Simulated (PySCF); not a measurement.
Dipole response of Bk⁵⁹⁺ (berkelium, charge +59)

[Kr] 4d2, high-spin 3F determinant. Computed with PySCF 2.14 in an even-tempered Gaussian basis (18 s from 9.2 bohr⁻², ratio 2.5; 14 p from 12 bohr⁻², ratio 2.5; 8 d from 12 bohr⁻², ratio 2.5; 4 f from 48 bohr⁻², ratio 2.7; 3 g from 73 bohr⁻², ratio 2.7), with the spin-free X2C one-electron Hamiltonian (Gaussian nucleus). Coupled (time-dependent) response in atomic units; α is the mean over directions.

```tsv
method	mean α (bohr³)	C₆ (like pair)	S(−4)
UHF	0.01076	0.001885	3.215e-05
```

S(−4) is the Cauchy moment in α(ω) = α(0) + S(−4) ω² + …

Spin-orbit coupling is absent.

α(iu) at UHF:

```
u (hartree)  α(iu) (bohr³)
          0        0.01076
       2.00        0.01063
       4.00        0.01027
       8.00       0.009079
       12.0       0.007678
       16.0       0.006401
       20.0       0.005358
       30.0       0.003643
       40.0       0.002703
       60.0       0.001762
        100       0.001018
```

A single London oscillator, α(iu) = α/(1 + u²/ω²), gives C₆ = (3/4) ω α². Matching the computed C₆ needs ω = 4 × 0.001885 / (3 × 0.01076²) = 21.7 hartree.

For an ion, C₆ is the dispersion term alone; charge-induced terms of lower order in 1/R come first.

Spin-orbit coupling is strong in this species (close to jj coupling), so the high-spin LS determinant is a model state, not a physical level.
